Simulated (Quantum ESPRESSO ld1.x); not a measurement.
Results of a calculation; reference values are marked as such.
Species: Lr XXIII. Configuration: [Hg] 5f1 (the NIST ground configuration).

Level of theory: Dirac Kohn-Sham, PW91, spin-unpolarised, spherical densities, point nucleus; open shells fill j = l - 1/2 first (ld1.x of Quantum ESPRESSO 7.5).

Energy parts (eV):
part                    energy
total                 -1023724
kinetic                1363241
electron-nucleus      -2701000
Hartree                 329698
exchange-correlation    -15663

Orbitals (lengths in bohr, moments of r in powers of bohr; <r^-3> diverges for s and p1/2):
orbital  occ.  eigenvalue (eV)  <r^-3>      <r>
1s1/2       2      -154394.453       -  0.01138
2s1/2       2       -30593.989       -  0.04689
2p1/2       2       -29595.213       -  0.03730
2p3/2       4       -22748.362   53700  0.04919
3s1/2       2        -8388.064       -   0.1230
3p1/2       2        -7939.732       -   0.1148
3p3/2       4        -6314.855   14030   0.1360
3d3/2       4        -5648.888    2523   0.1165
3d5/2       6        -5345.384    1801   0.1225
4s1/2       2        -2656.331       -   0.2645
4p1/2       2        -2449.090       -   0.2613
4p3/2       4        -1999.440    3964   0.3009
4d3/2       4        -1684.456   687.5   0.2935
4d5/2       6        -1606.095   475.5   0.3045
4f5/2       6        -1192.512   125.8   0.2849
4f7/2       8        -1170.183   115.8   0.2901
5s1/2       2        -1007.967       -   0.5246
5p1/2       2         -919.652       -   0.5362
5p3/2       4         -791.458    1148   0.6068
5d3/2       4         -661.467   183.7   0.6385
5d5/2       6         -640.767   127.0   0.6580
6s1/2       2         -499.256       -   0.9531
5f5/2       1         -484.355   28.07   0.7226
5f7/2       0         -479.438   25.90   0.7315

The highest occupied level is 5f5/2 at -484.35 eV. Summed over all electrons, <r^2> = 13.72 bohr^2, which gives a Langevin (diamagnetic) susceptibility term of -10.9 x 10^-6 cm^3/mol. For comparison, the ionisation energy in NIST's Atomic Spectra Database is 510 eV (theoretical). In exact Kohn-Sham theory the highest level is minus the ionisation energy, but local and semilocal functionals leave it too shallow, through self-interaction and a potential that decays too fast; potentials with the right tail come closer.

Beside tabulated values, note that spin-unpolarised runs miss the spin-polarisation part of the exchange energy of open shells.

The run behind this needed 2.3 s (wall time) on one thread (processor not recorded).
